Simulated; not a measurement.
`[F][GeH]1[CH2][O]1` + `[OH][GeH2][OH]` → `[OH][GeH]1[CH2][O]1` + `[OH][GeH2][F]`  (redistribution)

Isolated molecules relaxed with PBE0-D4/def2-TZVP; ΔE leaves out vibrations. CCSD(T)/CBS is the MP2 limit (def2-TZVPP, def2-QZVPP) plus CCSD(T) − MP2 in def2-TZVPP, frozen cores. Functionals use def2-TZVPP. For Ge outer-core shells are correlated without core-valence functions, which leaves a few kJ/mol of doubt a bond. Scalar relativity is left out up to krypton. Each species was taken in one conformer, which may not be the lowest.

```csv
level,ΔE (kJ/mol)
BLYP-D4,-7.8
B97M-V,-8.3
ωB97M-V,-8.9
revPBE,-7.7
r2SCAN0,-9.3
LC-ωPBE,-9.5
RPA@PBE/def2-TZVPP,-8.4
MP2/def2-TZVPP,-9.8
```

(1) What does CCSD(T)/CBS give? (Best estimate.)

Largest T1 diagnostic among the species: 0.014.

Results:

(1) The calculation gave: -9.1 kJ/mol. The listed levels differ from it by 1.3, 0.8, 0.2, 1.4, -0.2, -0.4, 0.7, -0.7 kJ/mol.

Leaving LDA and LC-ωPBE aside and taking each functional with its dispersion term where it has one, the values, not all of them listed here, spread over 2.0 kJ/mol, from BHLYP-D4 to BLYP-D4.

CCSD(T)/CBS has its own doubt, a few kJ/mol and more with outer-core shells, so smaller differences from it don't rank the levels.

Wall times of runs on species here (6 to 8 atoms): BLYP-D4/def2-TZVPP single point (4 runs), 0.65 to 2.5 s each; PBE0-D4/def2-TZVP vibrational analysis (4 runs), 27 s to 2.4 min each. They ran on 2 threads of various AMD EPYC and Arm Neoverse processors (where recorded). Some hosts were shared with other jobs. The program was a development build.
